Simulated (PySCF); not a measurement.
cyclopropene (C3H4), singlet, at a GFN2-xTB geometry, with bond 4-1 at 1.25 times its length.

Input for PySCF:
```python
from pyscf import gto, scf, dft

mol = gto.M(
    atom='''
C    -0.02398035   -0.00988421    0.85291858
C     0.01415246   -0.64253561   -0.50675464
C     0.01392072    0.65410679   -0.49173477
H     1.08812269   -0.01867932    1.62934677
H    -0.94715748   -0.01665393    1.42309451
H     0.02873121   -1.56595013   -1.03014057
H     0.02816727    1.58940251   -0.99359004
''',
    basis='6-31g*',
    verbose=4,
)

mf = dft.RKS(mol)
mf.xc = 'pbe'
mf.kernel()
mo_i, mo_e, stable_i, stable_e = mf.stability(internal=True, external=True, return_status=True, nroots=6, tol=1e-6)
print('internally stable:', stable_i, ' externally stable:', stable_e)
if not stable_e:
    umf = mf.to_uhf() if not hasattr(mf, 'xc') else mf.to_uks()
    umf.scf_summary = {}
    umf.kernel(umf.make_rdm1(mo_e, umf.mo_occ))
```

Task: Estimate the dipole moment that PBE/6-31G* (PySCF) returns for this input.

Result: 0.88 D

Task: What nuclear repulsion energy does PBE/6-31G* give?

Result: 63.2128 Eh

Task: What Mulliken (on the basis functions themselves) charges in atom order does PBE/6-31G* give?

Result: C1 -0.31, C2 -0.10, C3 -0.10, H4 0.06, H5 0.16, H6 0.15, H7 0.15

Task: Estimate the HOMO-LUMO gap that PBE/6-31G* returns for this input.

Result: 5.14 eV

Task: Give the HOMO energy at the level PBE/6-31G*.

Result: -5.75 eV
